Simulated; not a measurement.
Program: an electronic-structure code.

The input (input.yaml):

```yaml
crystal:
  periodic: [false, false, false]
  atoms:
    - { symbol: B, position_ang: [-0.128057, -0.240384, -0.094388] }
    - { symbol: F, position_ang: [-0.216047, -0.91158, 1.074449] }
    - { symbol: O, position_ang: [1.076874, -0.199385, -0.725826] }
    - { symbol: H, position_ang: [1.768058, -0.640153, -0.212203] }
    - { symbol: H, position_ang: [-1.124537, 0.064202, -0.687683] }
    - { symbol: O, position_ang: [-0.012901, 1.75959, 0.999475] }
    - { symbol: H, position_ang: [0.874002, 2.057173, 0.750072] }
    - { symbol: H, position_ang: [0.021943, -0.140384, -0.094388] }
basis:
  gaussian: { orbitals: def2-SVP }
hamiltonian:
  xc: b3lyp
  dispersion: d4
neb:
  order_check: false
  images: 7
  f_tol: 0.03
  max_iterations: 8
  final_atoms:
    - { symbol: B, position_ang: [0.2157944, 0.41241643, -0.26553179] }
    - { symbol: F, position_ang: [-0.58342651, -0.1988762, 2.44241694] }
    - { symbol: O, position_ang: [1.46745869, 0.02617652, -0.60968523] }
    - { symbol: H, position_ang: [1.49173586, -0.76044169, -1.16691559] }
    - { symbol: H, position_ang: [-0.78725332, -0.13281987, -0.6427832] }
    - { symbol: O, position_ang: [0.07818901, 1.50882605, 0.55072766] }
    - { symbol: H, position_ang: [0.93736111, 1.90041927, 0.77162743] }
    - { symbol: H, position_ang: [-0.50795824, 0.58900049, 1.93864478] }
  initial_path: idpp
```

Launched with:

```bash
$ dft run input.yaml --threads 1 --pin off --max-ram 2048MiB --backend cpu --events-out ev --progress --plain --runs-dir out
```

Problem. Is this a sound run?

Solution. The last atom was typed 0.18 Å from the first. The program accepted the input, but its numbers aren't properties of this system. The calculation hadn't finished when its time ran out.

```
WARN: NEB end point (image 0): max|allowed force component| = 1.383e3 eV/Å (the criterion of neb.relax_end_points is 1.000e-2). That is over neb.f_tol: it is no minimum, so the barrier can be far off. Relax it first
NEB end point (image 8): max|allowed force component| = 2.208e-2 eV/Å (the criterion of neb.relax_end_points is 1.000e-2)
NEB iter   1: max|band force component| = 1.113e2 eV/Å  barrier→ = 0.0000 eV  barrier← = 204.6136 eV  Δτ_max = 0.2000 Å  (247 SCF iters)
NEB iter   2: max|band force component| = 1.894e1 eV/Å  barrier→ = 0.0000 eV  barrier← = 204.6136 eV  Δτ_max = 0.2000 Å  (262 SCF iters)
NEB iter   3: max|band force component| = 8.854e0 eV/Å  barrier→ = 0.0000 eV  barrier← = 204.6136 eV  Δτ_max = 0.1984 Å  (236 SCF iters)
NEB iter   4: max|band force component| = 7.241e0 eV/Å  barrier→ = 0.0000 eV  barrier← = 204.6136 eV  Δτ_max = 0.1805 Å  (232 SCF iters)
NEB iter   5: max|band force component| = 6.690e0 eV/Å  barrier→ = 0.0000 eV  barrier← = 204.6136 eV  Δτ_max = 0.1928 Å  (222 SCF iters)
Error: SIGTERM received: run cancelled behind 365 evaluations of the mean field
```

Time and hardware: the B3LYP-D4/def2-SVP path search behind this (8 atoms in its input) was stopped at its time limit after 90 s of wall time on one thread of Arm Neoverse V1, with a peak memory of 0.14 GiB. The host was shared, and the program was a development build.
